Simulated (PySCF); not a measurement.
These are PBE0-D3(BJ)/def2-TZVP (PySCF 2.14.0) values and carry that method's errors. Isolated molecules, 0 K electronic values unless said otherwise. Delta-SCF ions had no search for a lower state. Excitations are Tamm–Dancoff values on a coarser integration grid. The basis has no diffuse functions, so Rydberg states are missing or too high.

Reference species (SMILES): `[SiH]1[SiH2]C[SiH]=1` (neutral, multiplicity 1).

- HOMO: -5.83 eV
- T1 excitation (TDA): 2.00 eV
- vertical ionisation energy (Delta-SCF): 7.58 eV
- dipole moment: 0.70 D

After one change: the HOMO drops by 0.82 eV; the T1 excitation (TDA) goes up by 0.48 eV; the vertical ionisation energy (Delta-SCF) rises by 0.84 eV; the dipole moment rises by 1.15 D.

**Question.** What was changed between the two runs? The new species is one of these.
A. `C[SiH]1[SiH]=[SiH]1`
B. `[SiH2]=C1[SiH2][SiH2]1`
C. `C=[Si]1[SiH2][SiH2]1`
D. `C1=[SiH][SiH2][SiH2]1`

**Answer.** B, `[SiH2]=C1[SiH2][SiH2]1`
